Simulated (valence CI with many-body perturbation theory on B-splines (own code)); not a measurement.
## Which ion has this spectrum?

A relativistic CI+MBPT calculation for an atom or ion with 5 electrons gives these levels (Ry):

| J | Parity | E | g |
| --- | --- | --- | --- |
| 1/2 | odd | 0.00 | 0.57 |
| 1/2 | even | 32.87 | 1.94 |
| 3/2 | odd | 390.94 | 1.27 |
| 3/2 | even | 414.18 | 1.58 |
| 5/2 | even | 417.28 | 1.26 |
| 3/2 | even | 425.76 | 0.95 |
| 1/2 | even | 425.88 | 1.28 |
| 3/2 | odd | 459.17 | 1.27 |
| 5/2 | even | 806.58 | 1.39 |
| 1/2 | even | 818.52 | 1.89 |
| 3/2 | even | 818.58 | 1.14 |
| 3/2 | odd | 844.43 | 1.41 |
| 5/2 | odd | 845.80 | 1.13 |
| 1/2 | odd | 852.45 | 0.57 |

The energies are calculated, and their last digits are not significant.

**Question.** Which is it?
A. Cm91+
B. Bk92+
C. Cf93+
D. Es94+

**Answer.** B. Bk92+, ground level (2s^2 2p1/2) J=1/2.

The run behind this took 1.8 min (wall time) on one thread of Intel Xeon Platinum 8259CL (Skylake/Cascade Lake). The host was shared, so the time is rough.
